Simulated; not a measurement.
Reactions of C$_{4}$H$_{10}$AlBr (`C[CH](C)[Al]([CH3])[Br]`).

Program: an electronic-structure code. Geometries: PBE0-D4/def2-TZVP. ΔE: electronic, gas phase. CCSD(T)/CBS is the MP2 limit (def2-TZVPP, def2-QZVPP) plus CCSD(T) − MP2 in def2-TZVPP, frozen cores. This one scheme is used for every species, atoms too. No spin–orbit coupling; open shells (•) take unrestricted orbitals. Spin–orbit coupling would lower the free atoms: a little for Al, C; clearly for Br. def2 core potentials past Kr. For Br, Sn outer-core shells are correlated without core-valence functions, so the limit isn't a true one: a few kJ/mol of doubt a bond, and 10 to 20 or more in all where bonds break to atoms. Scalar relativity is left out up to krypton. One conformer a species, not always the lowest.

Q: Order these by ΔE at CCSD(T)/CBS, lowest first. (Best estimate.)
A. `C[CH](C)[Al]([CH3])[Br]` + `[OH][Sn][Cl]` → `CC(C)[O][Sn][Cl]` + `[CH3][AlH][Br]`
B. `C[CH](C)[Al]([CH3])[Br]` + NH₃ → `[CH3][Al]([NH2])[Br]` + propane
C. `C[CH](C)[Al]([CH3])[Br]` + H₂ → `[CH3][AlH][Br]` + propane
D. `C[CH](C)[Al]([CH3])[Br]` + H₂S → `[CH3][Al]([SH])[Br]` + propane
E. `C[CH](C)[Al]([CH3])[Br]` + H₂O → `[CH3][Al]([OH])[Br]` + propane
F. `C[CH](C)[Al]([CH3])[Br]` → Al• + Br• + 4 C• + 10 H•
G. `C[CH](C)[Al]([CH3])[Br]` → `[CH3][AlH][Br]` + propene
H. `C[CH](C)[Al]([CH3])[Br]` + HBr → `[CH3][Al]([Br])[Br]` + propane

A: H (-1.93 eV), E (-1.65 eV), D (-1.42 eV), B (-1.19 eV), C (-0.37 eV), A (+0.44 eV), G (+1.24 eV), F (+62.08 eV).

Largest T1 diagnostic: 0.018, for Al•.

Wall-clock times of runs on species here (2 to 16 atoms): PBE0-D4/def2-TZVPP single point (15 runs), 0.05 to 3.2 s each on 2 to 4 threads, plus one NVIDIA H100 GPU for 2 of the runs; PBE0-D4/def2-TZVP vibrational analysis (14 runs), 0.15 s to 2 min each on 2 to 4 threads, plus one NVIDIA H100 GPU for one of the runs. They ran on AMD EPYC 7R13 or Arm Neoverse V2 (where recorded). Some hosts and some GPUs were shared with other jobs. The program was a development build.
